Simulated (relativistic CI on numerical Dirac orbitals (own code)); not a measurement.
Calculated at this level of theory: Dirac-Coulomb-Breit CI, KLI orbitals optimised for each configuration, model QED (radiative potential, 1s self-energy scaled to tabulated hydrogen-like ionisation energies), unscaled Slater integrals (own radial code, finite nucleus).

The strongest absorption lines from the ground level of an ion, among the configurations computed and to levels below about 1090 eV (vacuum wavelength in nm, gf): 1.1349 (1.3), 1.1350 (0.64), 1.1387 (0.66), 2.7748 (5), 2.8021 (6.1), 2.8023 (8.9), 3.4574 (0.79), 3.4629 (1).

**Question.** Which ion is it?
A. Sg LXII
B. Cf LIV
C. No LVIII
D. Cf LVI

**Answer.** B. Cf LIV has 45 electrons and the ground level 4s2.4p6.4d9 2D_5/2; the strongest line goes to 4s2.4p6.4d8.4f 2F°_7/2. The pattern of lines fixes the number of electrons, and along that sequence the line energies rise steadily with the charge (about as its square where n changes within one kind of shell, about linearly where n is kept but much faster in heavy ions where fine structure, which grows about as Z⁴, sets the gap, and irregularly where shells cross), which fixes Z. Configurations outside the model, such as inner-shell arrays, can give stronger lines. At this charge energies of transitions that change n are usually good to better than 1 %, and those within a shell (Δn = 0) to a few per cent.

LS names give the leading component of a level, which can be under half, so a name can repeat, a term be missing and a line seem to break the LS rules.

Time and hardware: the run behind this took 0.55 s on one thread of Intel Xeon 6975P-C (Granite Rapids). The host was shared with other jobs, which can slow a run.
